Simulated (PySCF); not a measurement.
CdI$_{2}$, charge +1, doublet, at a GFN2-xTB geometry (such geometries of metal compounds can be far from the true shape) (a state made from the parent by changing its charge; the spin is typed, not shown lowest) (core potentials on Cd, I).

Here is a job for PySCF.
```python
from pyscf import gto, scf

mol = gto.Mole()
mol.atom = '''
    Cd   -0.02135930    0.00986032    0.01528230
    I    -0.24305620    2.07466686   -1.70162621
    I     0.26240047   -2.08359696    1.68778564
'''
mol.basis = 'def2-svp'
mol.ecp = {'Cd': 'def2-svp', 'I': 'def2-svp'}
mol.charge = 1
mol.spin = 1
mol.verbose = 3
mol.build()

mf = scf.UHF(mol)
mf.kernel()
```

### Question
What does this run give for the nuclear repulsion energy, <S^2>, number of basis functions, total energy, HOMO energy, Mulliken (on the basis functions themselves) charges in atom order?

### Answer

```
Quantity                                                                                Result
------------------------------------------------------------------  --------------------------
nuclear repulsion energy                                                           257.7707 Eh
<S^2>                                                                                    0.795
number of basis functions                                                                   83
total energy                                                                      -759.9140 Eh
HOMO energy                                                                          -12.22 eV
Mulliken (on the basis functions themselves) charges in atom order  Cd1 0.88, I2 0.06, I3 0.06
```

These values belong to the state on which the SCF converged, which isn't shown to be the lowest.
